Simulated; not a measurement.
The structure below was handed to an optimiser as a first guess. [silene]+ (intended: bonds C1–Si2, C1–H3, C1–H4, Si2–H5, Si2–H6), positions of C1 and Si2 exchanged.

```xyz
6

C      0.7892     0.0346     0.0284
Si    -0.9546    -0.0419    -0.0369
H     -1.5707     0.8390    -0.0890
H     -1.4936    -0.9734    -0.0238
H      1.6657    -1.1265     0.1038
H      1.5639     1.2681     0.0175
```
Charge +1, spin multiplicity 2.

### Question
Where does a relaxation with PBE/def2-TZVP, unrestricted as run take it?

### Answer
After 9 energy evaluations the energy has fallen by 189.7 kcal/mol and it is the intended molecule with like atoms exchanged. Against the start: Newly counted as bonds: C1–H5 (1.46 → 1.09 Å), C1–H6 (1.46 → 1.09 Å). The end point (C2v): minimum.

Final geometry:
```xyz
6

C      0.9517     0.0418     0.0379
Si    -0.8527    -0.0375    -0.0339
H     -1.6334     1.2187    -0.1093
H     -1.5238    -1.3575    -0.0165
H      1.5685    -0.8611     0.0943
H      1.4895     0.9955     0.0275
```

At the end point <S²> = 0.75. Bonds are judged by distance (1.2 times the sum of covalent radii, 1.32 for bridging hydrogen, 1.5 where pieces are held stiffly; atoms across a flat four-ring of two O, N, S or halogen bridges, and doubly bridged s-block atoms, are not joined).
